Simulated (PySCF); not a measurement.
In(H)2(Cl)(SH2) (ClH₄InS), SMILES S.[InH2][Cl] (of its parts, which are bonded in the computed structure), neutral, multiplicity 1. Geometry: B3LYP-D3(BJ)/def2-SVP. The def2 effective core potentials stand for the cores of In; spin–orbit coupling is left out.

These are B3LYP-D3(BJ)/def2-SVP in PySCF values and carry that method's errors.

Harmonic wavenumbers (cm⁻¹): 96, 138, 143, 267, 318, 403, 428, 450, 561, 594, 1192, 1798, 1814, 2610, 2683. Rotational constants (GHz): 3.004, 2.074, 1.269; symmetry number 1.

### Question
Work out the zero-point energy and the ideal-gas rigid-rotor harmonic-oscillator thermochemistry at 298.15 K and 1 atm.

### Answer
ZPE = ½ Σ hcν = ½ × 13495 cm⁻¹ = 80.72 kJ/mol. H − E(el) = 101.51 kJ/mol. Entropy in J/(mol K): translation 173.94, rotation 117.57, vibration 65.69, total 357.20. G − E(el) = -4.99 kJ/mol. Cp = 99.39 J/(mol K). Modes under 150 cm⁻¹ make the vibrational entropy uncertain.
